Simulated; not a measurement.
Calculated with an electronic-structure code (gas phase, PBE0-D4/def2-TZVP geometries, no zero-point term in ΔE). CBS: MP2 limit from def2 TZ/QZ plus the TZ coupled-cluster correction, frozen cores. DFT in def2-TZVPP. B3LYP here is the variant with VWN-RPA as its local correlation; programs differ in this. def2 core potentials past Kr. For I outer-core shells are correlated without core-valence functions, which leaves a few kJ/mol of doubt a bond. One conformer a species, not always the lowest.

Consider the substitution at a C–Si bond: `C=C[SiH](O)I` + `[SiH3]N[SiH2]Cl` → `C=CN([SiH3])[SiH2]Cl` + `O[SiH2]I`.

`C=C[SiH](O)I`:

```xyz
10

C     1.692   -0.006   -0.124
C     0.658    0.587    0.467
Si   -1.053   -0.101    0.366
O    -1.143   -1.391   -0.638
I    -2.516    1.705   -0.433
H     2.699    0.396   -0.066
H     1.572   -0.926   -0.691
H     0.824    1.505    1.027
H    -1.579   -0.545    1.674
H    -1.154   -1.224   -1.582
```

`[SiH3]N[SiH2]Cl`:

```xyz
10

Si    0.497   -0.031   -1.495
N     0.627   -0.009    0.234
Si   -0.640   -0.135    1.374
Cl   -1.565    1.669    1.765
H    -0.874   -0.501   -1.811
H     0.712    1.313   -2.094
H     1.502   -0.957   -2.080
H     1.519    0.283    0.609
H    -1.683   -1.029    0.830
H    -0.094   -0.601    2.667
```

`C=CN([SiH3])[SiH2]Cl`:

Z-matrix (Å, degrees):
```
Si
N 1 1.752
H 1 1.485 2 105.3
H 1 1.483 2 111.6 3 118.8
H 1 1.483 2 111.6 3 -118.8
C 2 1.400 1 119.6 3 0.1
Si 2 1.733 1 123.5 3 -180.0
C 6 1.333 2 126.6 1 179.8
H 6 1.087 2 114.3 1 -0.2
Cl 7 2.054 2 106.6 1 0.1
H 7 1.480 2 111.6 1 117.9
H 7 1.480 2 111.6 1 -117.7
H 8 1.085 6 123.7 2 -0.0
H 8 1.081 6 119.6 2 180.0
```

`O[SiH2]I`:

Z-matrix (Å, degrees):
```
Si
I 1 2.446
O 1 1.635 2 111.4
H 1 1.475 2 108.7 3 116.9
H 1 1.482 2 105.7 3 -122.4
H 3 0.959 1 118.3 2 -55.5
```

| level | ΔE (kJ/mol) | difference from CCSD(T)/CBS |
| --- | --- | --- |
| PBE-D4 | 58.0 | -10.5 |
| r2SCAN-D4 | 63.4 | -5.1 |
| ωB97X-V | 63.0 | -5.5 |
| PBE | 62.0 | -6.5 |
| r2SCAN | 64.4 | -4.1 |
| PBE0 | 64.5 | -4.0 |
| B3LYP | 69.1 | 0.6 |
| HF/def2-TZVPP | 77.6 | 9.1 |
| SCS-MP2/def2-TZVPP | 66.4 | -2.1 |
| CCSD/def2-TZVPP | 68.5 | 0.0 |
| CCSD(T)/def2-TZVPP | 66.1 | -2.4 |
| HF/def2-QZVPP | 77.7 | 9.2 |
| MP2/def2-QZVPP | 66.8 | -1.7 |
| SCS-MP2/def2-QZVPP | 68.1 | -0.4 |
| HF/CBS(def2) | 77.7 | 9.2 |
| CCSD/CBS(def2) | 70.9 | 2.4 |
| CCSD(T)/CBS | 68.5 | 0 |

Largest T1 diagnostic among the species: 0.011.

The D4 term adds −6.3 kJ/mol with B3LYP and −3.3 kJ/mol with PBE0; it sums over pairs of atoms, weighted by their polarisabilities, and B3LYP, whose exchange is more repulsive, gets the larger term. In def2-TZVPP, CCSD(T) changes the Hartree–Fock value by −11.5 kJ/mol (the triples alone add −2.4 kJ/mol) and MP2 changes it by −12.1 kJ/mol.

CCSD(T)/CBS has its own doubt, a few kJ/mol and more with outer-core shells, so smaller differences from it don't rank the levels.

Wall-clock times of runs on species here (6 to 14 atoms): PBE-D4/def2-TZVPP single point (4 runs), 2.3 to 12 s each on 2 to 4 threads, plus one NVIDIA H100 GPU for one of the runs; PBE0-D4/def2-TZVPP single point (4 runs), 2.6 to 14 s each on 2 to 4 threads, plus one NVIDIA H100 GPU for one of the runs; wB97X-V/def2-TZVPP single point (4 runs), 2.8 to 16 s each on 2 to 4 threads, plus one NVIDIA H100 GPU for one of the runs; MP2/def2-QZVPP single point (4 runs), 7 to 21 s each on 2 to 4 threads, plus one NVIDIA H100 GPU for one of the runs; CCSD(T)/def2-TZVPP single point (4 runs), 16 s to 4.1 min each on 2 to 4 threads, plus one NVIDIA H100 GPU for one of the runs; PBE0-D4/def2-TZVP vibrational analysis (3 runs), 1.7 to 2.5 min each on 2 to 4 threads. They ran on various AMD EPYC and Arm Neoverse processors (where recorded). Some hosts and some GPUs were shared, and the program was a development build.
